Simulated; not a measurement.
Reactions of `FC1[SiH2]S1`.

Calculated with an electronic-structure code (gas phase, PBE0-D4/def2-TZVP geometries, no zero-point term in ΔE). CBS: MP2 limit from def2 TZ/QZ plus the TZ coupled-cluster correction, frozen cores. This one scheme is used for every species, atoms too. No spin–orbit coupling; open shells (•) take unrestricted orbitals. Spin–orbit coupling would lower the free atoms: a little for C, F, S, Si. One conformer a species, not always the lowest.

Problem. Order these by ΔE at CCSD(T)/CBS, lowest first. (An estimate is asked.)
A. `FC1[SiH2]S1` + CH₄ → `CC1[SiH2]S1` + H–F
B. `FC1[SiH2]S1` → C• + F• + 3 H• + S• + Si•
C. `FC1[SiH2]S1` → `F[SiH2]C=S`
D. `FC1[SiH2]S1` + `O[SiH2][Si](O)(F)F` → `O[Si@H]1S[C@H]1F` + `O[Si](F)(F)[SiH3]`
E. `FC1[SiH2]S1` + H₂ → `C1[SiH2]S1` + H–F

Solution. C (-143.2 kJ/mol), E (-122.7 kJ/mol), A (-60.2 kJ/mol), D (-29.6 kJ/mol), B (+2345.5 kJ/mol).

Largest T1 diagnostic: 0.015, for `F[SiH2]C=S`.

Wall times of runs on species here: PBE0-D4/def2-TZVP vibrational analysis (9 runs), 0.15 s to 3.2 min each. They ran on 2 threads of various AMD EPYC and Arm Neoverse processors (where recorded), plus one NVIDIA H100 GPU for one of the runs. Some shared hosts and GPUs; development build.
